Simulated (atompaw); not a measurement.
## PBEsol PAW (atompaw) dataset for barium (Ba), scalar-relativistic all-electron reference.

The input file (atompaw 4.2.0.5):

```
Ba 56
GGA-PBESOL scalarrelativistic loggrid 2001 logderivrange -4 5 226
6 6 5 0 0 0
6 1 0
5 2 0
0 0 0
c
c
c
c
v
v
c
c
c
v
v
c
c
v
2
2.95 2.15 2.55 1.70
n
n
y
0.35
n
custom rrkj gramschmidtortho sinc
bessel
1.85
2.95
2.95
2.75
2.95
2.95
PWSCFOUT
UPFDX 0.0125d0 UPFXMIN -7.d0 UPFZMESH 56.d0
END
```

Command:

```bash
atompaw < Ba.input > Ba.log
```

Output (summary file):

```
Completed calculations for Ba (AE)

 Exchange-correlation type: GGA, Perdew-Burke-Ernzerhof modified (PBEsol)

 Radial integration grid is logarithmic
 r0 =   1.1975110E-04 h =   6.7060616E-03   n =      2001 rmax =   8.0000000E+01

 Scalar relativistic calculation

 AEatom converged in  34 iterations
   nz     =  56.00
   delta  =       2.849565925244E-15

 All Electron Orbital energies:
  n  l      occupancy      energy
  1  0      2.0000000E+00 -2.7372947E+03
  2  0      2.0000000E+00 -4.3267943E+02
  3  0      2.0000000E+00 -9.1316482E+01
  4  0      2.0000000E+00 -1.7903136E+01
  5  0      2.0000000E+00 -2.4771619E+00
  6  0      2.0000000E+00 -2.3863818E-01
  2  1      6.0000000E+00 -3.8804161E+02
  3  1      6.0000000E+00 -7.7008329E+01
  4  1      6.0000000E+00 -1.3286919E+01
  5  1      6.0000000E+00 -1.3774724E+00
  6  1      0.0000000E+00 -9.0360001E-02
  3  2      1.0000000E+01 -5.6215822E+01
  4  2      1.0000000E+01 -6.5861447E+00
  5  2      0.0000000E+00 -1.4908782E-01

 Total energy
   Total                    :   -16264.72387069499382

 ---
 Completed calculations for Ba (SC)

 Exchange-correlation type: GGA, Perdew-Burke-Ernzerhof modified (PBEsol)

 Radial integration grid is logarithmic
 r0 =   1.1975110E-04 h =   6.7060616E-03   n =      2001 rmax =   8.0000000E+01

 Scalar relativistic calculation

 SCatom converged in   4 iterations
   nz     =  56.00
   delta  =       7.523580718115E-16

 Valence Electron Orbital energies:
  n  l      occupancy      energy
   5  0      2.0000000E+00 -2.4771619E+00
   6  0      2.0000000E+00 -2.3863818E-01
   5  1      6.0000000E+00 -1.3774724E+00
   6  1      0.0000000E+00 -9.0360001E-02
   5  2      0.0000000E+00 -1.4908782E-01

 Total energy
   Total                    :   -16264.72387067591262
   Valence                  :     -429.57358211892381

 PAW parameters:
       lmax =            2
         rc =    2.9523611752956276
        irc =         1509
   rc_shape =    2.1541696227050999
    rc_vloc =    2.5645212664463708
    rc_core =    1.7034889305922674
   Vloc: truncated form - Vps(r)=A.sin(qr)/r for r<rc
   Projector type: RRKJ pseudization + Gram-Schmidt ortho.
   Sinc^2 compensation charge shape zeroed at   2.1542E+00

 Number of basis functions     6
 No.   n  nodes  l      Energy         Cp coeff         Occ
  1    5    4    0   -0.2477162E+01  0.1000000E+01  0.2000000E+01
  2    6    5    0   -0.2386382E+00 -0.5034195E+00  0.2000000E+01
  3    5    3    1   -0.1377472E+01  0.1000000E+01  0.6000000E+01
  4    6    4    1   -0.9036000E-01  0.6343688E+00  0.0000000E+00
  5    5    2    2   -0.1490878E+00  0.1000000E+01  0.0000000E+00
  6  999    3    2    0.3500000E+00 -0.1850173E-01  0.0000000E+00

 Eigenvalues of overlap operator (in the basis of projectors):
    1        6.83651297E-02
    2        8.84165320E-02
    3        3.60104404E-01
    4        4.53266934E+00
    5        6.27537495E+00
    6        2.41066937E+01

 Orbital leakage outside PAW augmentation regions
   orb  is_core?  %out_of_sphere
   1 0    T           0.00
   2 0    T           0.00
   3 0    T           0.00
   4 0    T           0.00
   5 0    F           2.14
   6 0    F          89.73
   2 1    T           0.00
   3 1    T          -0.00
   4 1    T           0.00
   5 1    F           7.67
   6 1    F          96.36
   3 2    T           0.00
   4 2    T           0.00
   5 2    F          57.15

 Summary of PAW energies
   Total valence energy     :   -429.57114342414678
   Smooth energy            :     40.44525231619541
   One center               :   -470.01639574034220
   Smooth kinetic           :     14.30983034192514
   Vloc energy              :     21.77007191488591
   Smooth exch-corr         :    -12.52571672694918
   One-center xc            :   -375.95017465700118
```

The run took about 8.6 s on one core of a shared server CPU.
